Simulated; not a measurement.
C10H24HfN4⁺, that is cis-HfMe2(amdMe)2 with one electron fewer. Total charge 1; doublet. Geometry PBE-D4/def2-SVP; atoms count from 1.

Cartesian coordinates in Å:
```
Hf 0.3801 0.2364 -0.4695
C -0.1334 1.7550 -2.1517
H -0.9066 2.4722 -1.8116
H -0.4453 1.2395 -3.0810
H 0.8419 2.2673 -2.2959
C 2.2664 -0.5512 -1.3642
H 2.9209 0.3004 -1.6544
H 2.0921 -1.1780 -2.2649
H 2.8136 -1.1675 -0.6161
N -1.6823 -0.4635 -1.0575
C -2.8940 0.0207 -1.6724
C -1.3926 -1.7791 -0.9703
C -2.2689 -2.8618 -1.5230
N -0.2106 -1.9542 -0.3598
C 0.3917 -3.2406 -0.1101
H -2.9211 -0.1840 -2.7681
H -2.9759 1.1140 -1.5334
H -3.7981 -0.4527 -1.2298
H -2.3970 -2.7230 -2.6168
H -3.2820 -2.8000 -1.0750
H -1.8609 -3.8711 -1.3420
H 1.2545 -3.1189 0.5723
H 0.7809 -3.7007 -1.0480
H -0.3165 -3.9629 0.3497
N 1.1698 1.9952 0.6702
C 1.8445 3.2605 0.4974
C 0.8484 1.5016 1.8826
C 1.1427 2.2080 3.1698
N 0.2415 0.3082 1.7574
C -0.2168 -0.5092 2.8535
H 1.2912 4.0996 0.9760
H 1.9411 3.4903 -0.5802
H 2.8697 3.2493 0.9326
H 0.6268 3.1908 3.1854
H 2.2288 2.4194 3.2513
H 0.8225 1.6299 4.0535
H -0.3852 -1.5414 2.4887
H -1.1888 -0.1467 3.2596
H 0.5067 -0.5519 3.6954
```

In the def2 sets Hf takes a core potential; there is no spin–orbit coupling. Single mean-field runs in def2-TZVP are fitted with def2-universal-jkfit. No other spin state of charge 1 was run. The name describes the singlet; other states may take another shape.

**Question.** Estimate the Mulliken populations of the heavy atoms from the PBE0/def2-TZVP orbitals of the program.

**Answer.** 
```csv
atom,charge (e),spin (α − β),d electrons
Hf1,1.05,-0.04,1.81
C2,-0.62,0.33,–
C6,-0.68,0.06,–
N10,-0.27,0.25,–
C11,-0.33,-0.01,–
C12,0.32,-0.09,–
C13,-0.40,0.01,–
N14,-0.27,0.27,–
C15,-0.36,-0.02,–
N25,-0.33,0.09,–
C26,-0.32,-0.01,–
C27,0.32,-0.03,–
C28,-0.41,0.00,–
N29,-0.32,0.10,–
C30,-0.35,0.00,–
```
Mulliken values and Mayer orders depend strongly on the basis.

**Question.** Where does the spin sit?

**Answer.** Summed by element: Hf -0.04, C 0.25, H 0.09, N 0.70, of 1 unpaired in all. Largest on single atoms: C2 0.33, N14 0.27, N10 0.25.

**Question.** And the Mayer bond orders between bonded heavy atoms (over 0.3)?

**Answer.** Hf1–C2 0.69 (2.32 Å); Hf1–C6 0.99 (2.23 Å); Hf1–N10 0.62 (2.26 Å); Hf1–N14 0.60 (2.27 Å); Hf1–N25 0.66 (2.24 Å); Hf1–N29 0.67 (2.23 Å); N10–C11 0.94 (1.44 Å); N10–C12 1.27 (1.35 Å); C12–C13 1.01 (1.50 Å); C12–N14 1.33 (1.34 Å); N14–C15 0.93 (1.44 Å); N25–C26 0.94 (1.44 Å); N25–C27 1.31 (1.35 Å); C27–C28 0.99 (1.50 Å); C27–N29 1.31 (1.34 Å); N29–C30 0.94 (1.44 Å).
